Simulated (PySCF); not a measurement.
Species: C3HN3O.
Cartesian coordinates in Å at the GFN2-xTB level; atoms count from 1:
```xyz
8
C3HN3O angstrom
N      3.0714   -0.2999    0.3307
C      1.9474   -0.1173    0.2247
C      0.5620    0.1116    0.0950
N     -0.0513    1.2579    0.1721
N     -1.3505    1.0158   -0.0084
C     -1.4782   -0.2579   -0.1872
O     -0.3074   -0.9003   -0.1354
H     -2.3842   -0.8003   -0.3605
```

The closed-shell ground state was solved at several levels (PySCF, density fitting, gas phase, non-relativistic).

```json
{"level": "PBE0/pcSseg-1", "basis functions": "124", "total energy (Eh)": "-353.8914", "HOMO (eV)": "-8.96", "LUMO (eV)": "-2.45", "gap (eV)": "6.51", "dipole (D)": "3.97"}
{"level": "B3LYP/pcJ-1", "basis functions": "199", "total energy (Eh)": "-354.3250", "HOMO (eV)": "-8.63", "LUMO (eV)": "-2.66", "gap (eV)": "5.97", "dipole (D)": "3.95"}
```

Task: What might CAM-B3LYP/def2-SVPD (151 basis functions) give for the same quantities?

Result: Total energy -353.9243 Eh, HOMO -10.33 eV, LUMO -1.37 eV, gap 8.96 eV, dipole 3.96 D.

Task: Over all these levels, which gives the widest orbital gap and which the narrowest?

Result: CAM-B3LYP/def2-SVPD (range-separated hybrid) has the widest, 8.96 eV, and B3LYP/pcJ-1 (global hybrid, 20 % exact exchange) the narrowest, 5.97 eV. Functional and basis both differ between the two, so the spread mixes both effects.

Task: How far do the dipole and the HOMO energy spread over the levels?

Result: The dipole runs from 3.95 to 3.97 D (mean 3.96 D) and the HOMO from -10.33 to -8.63 eV.

Wall times with 8 atoms in the input: PBE0/pcSseg-1 NMR shielding, 9.2 s; B3LYP/pcJ-1 indirect spin-spin coupling, 35 s; TDDFT CAM-B3LYP/def2-SVPD, 45 s. They ran on one thread (processor not recorded). The times give a sense of scale, and aren't a controlled comparison.
